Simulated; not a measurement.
Mc, configuration [Rn] 5f14 6d10 7s2 7p3 (a chosen configuration; the ground configuration is not known).

All-electron calculation, scalar-relativistic Kohn-Sham, r2SCAN, spin-polarised, spherical densities, finite nucleus; open shells are filled with parallel spins first (spin-orbit coupling, left out, can overturn this in heavy ions); meta-GGA in the generalised Kohn-Sham scheme; Fermi nuclear charge, rms radius 6.1 fm (estimated from 0.836 A^(1/3) + 0.57 fm). Program: a radial shooting solver on a logarithmic mesh with Libxc functionals.

Energy parts (hartree):
total: -50433.2695
kinetic: 68448.9726
electron-nucleus: -135919.9503
Hartree: 17755.3807
exchange-correlation: -717.6725

Orbitals (lengths in bohr, moments of r in powers of bohr; <r^-3> diverges for s and p1/2; r(max) is where P^2 peaks):
orbital,occ.,eigenvalue (hartree),<r^2>,<r^-3>,r(max),<1/r>
1s up,1,-7609.175,0.0001275,-,0.004875,201.3
1s down,1,-7609.174,0.0001275,-,0.004875,201.3
2s up,1,-1572.313,0.001846,-,0.03245,47.51
2s down,1,-1572.313,0.001846,-,0.03245,47.51
2p up,3,-1156.862,0.001989,132500,0.03069,32.57
2p down,3,-1156.862,0.001989,132500,0.03069,32.57
3s up,1,-425.1769,0.01209,-,0.09454,16.78
3s down,1,-425.1765,0.01209,-,0.09454,16.78
3p up,3,-314.5845,0.01490,35360,0.1041,12.77
3p down,3,-314.5841,0.01490,35360,0.1041,12.77
3d up,5,-251.1068,0.01283,2962,0.08667,11.41
3d down,5,-251.1064,0.01283,2962,0.08667,11.41
4s up,1,-123.6696,0.05394,-,0.2100,7.300
4s down,1,-123.6688,0.05394,-,0.2100,7.300
4p up,3,-87.88609,0.06960,10410,0.2374,5.832
4p down,3,-87.88541,0.06960,10410,0.2374,5.832
4d up,5,-63.67034,0.07531,826.1,0.2405,5.194
4d down,5,-63.66960,0.07531,826.1,0.2405,5.194
4f up,7,-41.73787,0.06768,193.3,0.2025,4.817
4f down,7,-41.73715,0.06768,193.3,0.2025,4.817
5s up,1,-33.14231,0.2073,-,0.4181,3.450
5s down,1,-33.14019,0.2073,-,0.4181,3.449
5p up,3,-21.23985,0.2813,2999,0.4821,2.789
5p down,3,-21.23832,0.2813,2999,0.4821,2.789
5d up,5,-12.30547,0.3577,213.8,0.5288,2.392
5d down,5,-12.30370,0.3577,213.8,0.5288,2.392
6s up,1,-6.55998,0.8324,-,0.8191,1.602
6s down,1,-6.55480,0.8332,-,0.8191,1.601
5f up,7,-4.16576,0.4975,38.18,0.5761,1.973
5f down,7,-4.16319,0.4974,38.19,0.5761,1.973
6p up,3,-3.21591,1.304,644.1,0.9950,1.225
6p down,3,-3.21467,1.304,642.6,0.9956,1.225
6d up,5,-0.81733,2.518,29.43,1.252,0.8770
6d down,5,-0.80688,2.419,30.16,1.250,0.8881
7s up,1,-0.71569,4.947,-,1.827,0.6162
7s down,1,-0.66065,4.555,-,1.792,0.6431
7p up,3,-0.18879,11.70,54.53,2.653,0.3908

The highest occupied level is 7p up at -5.137 eV. Summed over all electrons, <r^2> = 93.91 bohr^2, which gives a Langevin (diamagnetic) susceptibility term of -74.4 x 10^-6 cm^3/mol. The density falls to 0.001 e/bohr^3 at r = 4.87 bohr. The spin density at the nucleus is -359.1 e/bohr^3 (1s -7.5, 2s 4.7, 3s 3.4, 4s 1.5, 5s 3.4, 6s 9.3, 7s -373.9). Spin moment in Bohr magnetons: 3. The electron density at the nucleus is 5.382e+07 e/bohr^3 (large components only).

Timing: the run behind this needed 0.43 s of wall time on one thread (processor not recorded).
